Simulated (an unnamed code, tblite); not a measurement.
Cost and result up the ladder for AlCl2(CCH) (C₂HAlCl₂) (6 atoms). The state is a singlet with charge 0. Geometry: PBE0-D4/def2-SVP.

```xyz
6

Al    1.096    0.323    0.266
Cl    1.722    2.294    0.001
Cl    2.463   -1.061    1.018
C    -0.665   -0.196   -0.163
C    -1.805   -0.532   -0.439
H    -2.811   -0.828   -0.683
```

The unnamed code on 4 threads of Arm Neoverse V2 on a shared host; xTB runs through tblite. Times are rough, summed over both states, and most runs start from the orbitals of an earlier one. PBE0-D4/def2-TZVP serves as the yardstick here, not as an exact answer. The other state is a triplet.

The xTB rows come from tblite.

xTB has no spin-polarisation term.

| level | functions | wall time | vertical triplet (eV) | difference from PBE0-D4/def2-TZVP (eV) |
| --- | --- | --- | --- | --- |
| GFN1-xTB | 37 | – | 5.67 | 1.14 |
| GFN2-xTB | 36 | – | 4.97 | 0.44 |
| PBE-D4/def2-TZVP | 179 | 6.8 s | 4.61 | 0.09 |
| PBE0-D4/def2-TZVP | 179 | 10 s | 4.52 | 0.00 |
| r2SCAN-D4/def2-TZVP | 179 | 15 s | 4.43 | -0.10 |
